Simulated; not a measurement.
All-electron atom: Ar13+ in [He] 2s2 2p1. All-electron calculation, non-relativistic Kohn-Sham, SCAN, spin-unpolarised, spherical densities, point nucleus; meta-GGA in the generalised Kohn-Sham scheme. Program: a radial shooting solver on a logarithmic mesh with Libxc functionals.

Local quantities along the radius. ELF = 1/(1 + alpha^2) is the electron localisation function; alpha = (tau - tau_W)/tau_unif compares the Pauli kinetic energy density with that of the uniform gas; s = |grad rho|/(2 (3 pi^2)^(1/3) rho^(4/3)) is the reduced gradient; 4 pi r^2 rho is in e/bohr.

| r (bohr) | ELF | alpha | s | 4 pi r^2 rho |
|---|---|---|---|---|
| 0.002797 | 1.000 | 0.002387 | 0.3818 | 0.3484 |
| 0.003079 | 1.000 | 0.002420 | 0.3831 | 0.4179 |
| 0.003389 | 1.000 | 0.002457 | 0.3846 | 0.5007 |
| 0.003731 | 1.000 | 0.002499 | 0.3862 | 0.5993 |
| 0.004107 | 1.000 | 0.002545 | 0.3879 | 0.7163 |
| 0.004557 | 1.000 | 0.002603 | 0.3901 | 0.8678 |
| 0.005016 | 1.000 | 0.002662 | 0.3922 | 1.034 |
| 0.005521 | 1.000 | 0.002730 | 0.3946 | 1.231 |
| 0.006078 | 1.000 | 0.002807 | 0.3973 | 1.461 |
| 0.00669 | 1.000 | 0.002895 | 0.4003 | 1.732 |
| 0.007364 | 1.000 | 0.002994 | 0.4036 | 2.048 |
| 0.008106 | 1.000 | 0.003109 | 0.4072 | 2.416 |
| 0.008923 | 1.000 | 0.003240 | 0.4113 | 2.843 |
| 0.009822 | 1.000 | 0.003392 | 0.4158 | 3.335 |
| 0.0109 | 1.000 | 0.003585 | 0.4212 | 3.950 |
| 0.012 | 1.000 | 0.003793 | 0.4269 | 4.600 |
| 0.01321 | 1.000 | 0.004039 | 0.4331 | 5.336 |
| 0.01454 | 1.000 | 0.004329 | 0.4402 | 6.163 |
| 0.016 | 1.000 | 0.004675 | 0.4481 | 7.083 |
| 0.01761 | 1.000 | 0.005091 | 0.4569 | 8.097 |
| 0.01939 | 1.000 | 0.005596 | 0.4668 | 9.203 |
| 0.02134 | 1.000 | 0.006215 | 0.4779 | 10.39 |
| 0.02349 | 1.000 | 0.006981 | 0.4905 | 11.65 |
| 0.02607 | 1.000 | 0.008032 | 0.5060 | 13.07 |
| 0.02869 | 1.000 | 0.009279 | 0.5223 | 14.41 |
| 0.03158 | 1.000 | 0.01089 | 0.5409 | 15.73 |
| 0.03477 | 1.000 | 0.01300 | 0.5620 | 16.99 |
| 0.03827 | 1.000 | 0.01582 | 0.5862 | 18.14 |
| 0.04212 | 1.000 | 0.01967 | 0.6140 | 19.12 |
| 0.04637 | 0.999 | 0.02502 | 0.6460 | 19.88 |
| 0.05104 | 0.999 | 0.03264 | 0.6830 | 20.35 |
| 0.05618 | 0.998 | 0.04377 | 0.7258 | 20.49 |
| 0.06234 | 0.996 | 0.06219 | 0.7798 | 20.21 |
| 0.06862 | 0.992 | 0.08887 | 0.8378 | 19.54 |
| 0.07554 | 0.983 | 0.1312 | 0.9043 | 18.50 |
| 0.08315 | 0.961 | 0.2003 | 0.9796 | 17.11 |
| 0.09153 | 0.910 | 0.3153 | 1.062 | 15.47 |
| 0.1007 | 0.795 | 0.5083 | 1.147 | 13.67 |
| 0.1109 | 0.587 | 0.8386 | 1.223 | 11.85 |
| 0.1221 | 0.351 | 1.360 | 1.267 | 10.16 |
| 0.1344 | 0.183 | 2.110 | 1.248 | 8.726 |
| 0.1491 | 0.101 | 2.991 | 1.117 | 7.603 |
| 0.1641 | 0.078 | 3.433 | 0.9002 | 7.028 |
| 0.1807 | 0.090 | 3.188 | 0.6572 | 6.900 |
| 0.1989 | 0.144 | 2.435 | 0.4708 | 7.152 |
| 0.2189 | 0.274 | 1.626 | 0.3825 | 7.661 |
| 0.241 | 0.471 | 1.059 | 0.3813 | 8.253 |
| 0.2652 | 0.685 | 0.6774 | 0.4369 | 8.748 |
| 0.292 | 0.815 | 0.4772 | 0.5285 | 8.977 |
| 0.3214 | 0.882 | 0.3661 | 0.6443 | 8.826 |
| 0.3566 | 0.915 | 0.3038 | 0.7963 | 8.187 |
| 0.3925 | 0.928 | 0.2791 | 0.9672 | 7.206 |
| 0.4321 | 0.929 | 0.2762 | 1.179 | 5.965 |
| 0.4756 | 0.921 | 0.2925 | 1.451 | 4.622 |
| 0.5236 | 0.902 | 0.3303 | 1.810 | 3.333 |
| 0.5763 | 0.864 | 0.3975 | 2.298 | 2.223 |
| 0.6344 | 0.793 | 0.5106 | 2.983 | 1.363 |
| 0.6983 | 0.669 | 0.7030 | 3.971 | 0.7622 |
| 0.7686 | 0.479 | 1.043 | 5.441 | 0.3855 |
| 0.8529 | 0.247 | 1.748 | 7.944 | 0.1628 |
| 0.9388 | 0.095 | 3.084 | 11.71 | 0.06482 |
| 1.033 | 0.027 | 5.979 | 17.98 | 0.02263 |
| 1.138 | 0.006 | 12.84 | 28.91 | 0.006847 |
| 1.252 | 0.001 | 30.79 | 48.89 | 0.001770 |

On this mesh the ELF has minima near r = 0.16 bohr, which separate the shells, and maxima near 0.43 (0.93).

Self-consistent cycle (total energy in hartree, residual of the potential): 1: -404.396319, 1e+01; 2: -404.758878, 7e+00; 3: -405.084101, 3e+00; 4: -405.087096, 2e+00; 5: -405.089567, 6e-01; 6: -405.089643, 7e-02; 7: -405.089679, 1e-02; 8: -405.089680, 3e-03; 9: -405.089678, 3e-04; 10: -405.089678, 6e-05; 11: -405.089678, 8e-06; 12: -405.089678, 7e-07.

Time and hardware: the run behind this took 0.06 s (wall time) on one thread (processor not recorded).
